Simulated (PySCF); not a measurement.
Input for PySCF:
```python
from pyscf import gto, scf, dft, solvent

mol = gto.Mole()
mol.atom = '''
    Si    1.01182650   -0.37566295   -0.19323800
    C    -0.61046738    0.57665313   -0.19093976
    C    -1.65073301    0.30869535    0.58226653
    H     1.25066857   -0.90292995   -1.54015823
    H     0.94165084   -1.47464981    0.77008596
    H     2.09999469    0.53849574    0.16679352
    H    -0.68971349    1.41000921   -0.88067137
    H    -2.56570804    0.88227645    0.55246196
    H    -1.63526118   -0.50601131    1.28885952
'''
mol.basis = 'cc-pvdz'
mol.verbose = 4
mol.build()

mf = dft.RKS(mol)
mf.xc = 'b3lyp'
mf = mf.PCM()
mf.with_solvent.method = 'IEF-PCM'
mf.with_solvent.eps = 78.3553
mf.with_solvent.lebedev_order = 41
mf.kernel()
```

Q: Estimate the nuclear repulsion energy that PySCF with B3LYP/cc-pVDZ, IEF-PCM(water) returns for this input.

A: 98.1567 Eh

Q: Give the dipole moment at the level B3LYP/cc-pVDZ, IEF-PCM(water).

A: 0.65 D

Q: Give the number of basis functions at the level B3LYP/cc-pVDZ, IEF-PCM(water).

A: 76

Q: Roughly what does it cost on one core?

A: very roughly 24 core-seconds.
